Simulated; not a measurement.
`B[SiH](C)S` + H₂S → `C[SiH](S)S` + BH₃ at 500 K and 1 bar (cleavage of the Si–B bond).

Gas-phase electronic energies from the program, PBE0-D4/def2-TZVP geometries. CCSD(T)/CBS adds triple-zeta CCSD(T) − MP2 to the extrapolated MP2 energy (def2 sets, frozen cores). This one scheme is used for every species. One conformer a species, not always the lowest.

```json
{"species": "`B[SiH](C)S`", "CCSD(T)/CBS energy (Eh)": "-753.91453", "H − E (kJ/mol)": "247.4", "S (J/(mol·K))": "424.7"}
{"species": "H₂S", "CCSD(T)/CBS energy (Eh)": "-398.97279", "H − E (kJ/mol)": "57.0", "S (J/(mol·K))": "224.0"}
{"species": "`C[SiH](S)S`", "CCSD(T)/CBS energy (Eh)": "-1126.36796", "H − E (kJ/mol)": "219.5", "S (J/(mol·K))": "418.9"}
{"species": "BH₃", "CCSD(T)/CBS energy (Eh)": "-26.55200", "H − E (kJ/mol)": "86.8", "S (J/(mol·K))": "208.8"}
```

H − E and S are ideal-gas, rigid-rotor, harmonic terms from PBE0-D4/def2-TZVP, for one conformer and one mirror image of each species. 1 Eh = 2625.50 kJ/mol, R = 8.31446 J/(mol·K).

**Question.** By hand: ΔE, ΔH, ΔS and ΔG.

**Answer.** ΔE = (-1126.36796) + (-26.55200) − (-753.91453) − (-398.97279) = -0.03264 Eh = -85.7 kJ/mol. Δ(H − E) = 219.5 + 86.8 − 247.4 − 57.0 = 1.9, so ΔH = -83.8 kJ/mol. ΔS = 418.9 + 208.8 − 424.7 − 224.0 = -21.0 J/(mol·K). ΔG = -83.8 − 500 × (-21.0)/1000 = -73.3 kJ/mol.

**Question.** By hand: the equilibrium constant, and the temperature at which ΔG would vanish if ΔH and ΔS stayed fixed.

**Answer.** log₁₀ K = −ΔG/(RT ln 10) = 7.7. ΔG = 0 at ΔH/ΔS = 3990 K, far beyond where these terms or the molecules hold.

ΔH outweighs TΔS. A doubt of 5 kJ/mol in ΔE shifts log₁₀ K by 0.5 here. Other conformers and mirror images would add mixing entropy, several J/(mol·K) or more a flexible species. These are equilibria of isolated gas molecules and say nothing of rates. Largest T1 diagnostic: 0.011 (customary marks: 0.02 for closed shells, 0.045 for open ones).

Wall-clock times of runs on species here (3 to 11 atoms): PBE0-D4/def2-TZVP relaxation (4 runs), 0.6 s to 1.8 min each; PBE0-D4/def2-TZVP vibrational analysis (4 runs), 2.9 s to 5.8 min each. They ran on 2 threads of Arm Neoverse N1 or Arm Neoverse V1 (where recorded). Some hosts were shared, so the times are rough. The program was a development build.
